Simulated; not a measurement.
Task: Charge is removed step by step from the 2s up level of the palladium ion Pd43+, starting from [He] 2s(up 1, down 0). Code: a radial shooting solver on a logarithmic mesh with Libxc functionals. Model: scalar-relativistic Kohn-Sham, PBE, spin-polarised, spherical densities, finite nucleus; Fermi nuclear charge, rms radius 4.5318 fm. At the starting occupation the eigenvalue is -6880.6 eV. Estimate the energy to remove one whole electron from this level, the eigenvalue at the end, and how far E(n) bends from a straight line.

Result: Delta-SCF 6954.3 eV; final eigenvalue -7008.5 eV; the deviation from the straight line is -17.922 eV at 0.5 electron removed, the largest on the grid computed. Slater's transition state (half an electron removed) gives 6956.1 eV. Integrating minus the eigenvalue over the occupation (Janak's theorem) gives 6954.3 eV. In this scalar-relativistic scheme the density is built from large components alone, so the theorem holds only approximately. The mean slope of the eigenvalue, de/dn, is 128 eV per electron. Ionisation energy of Pd43+ in the NIST Atomic Spectra Database: 6943.1 eV (theoretical).

Timing: 11 timed runs behind this took 0.06 to 0.07 s of wall time each (median 0.07 s), on one thread (processor not recorded).
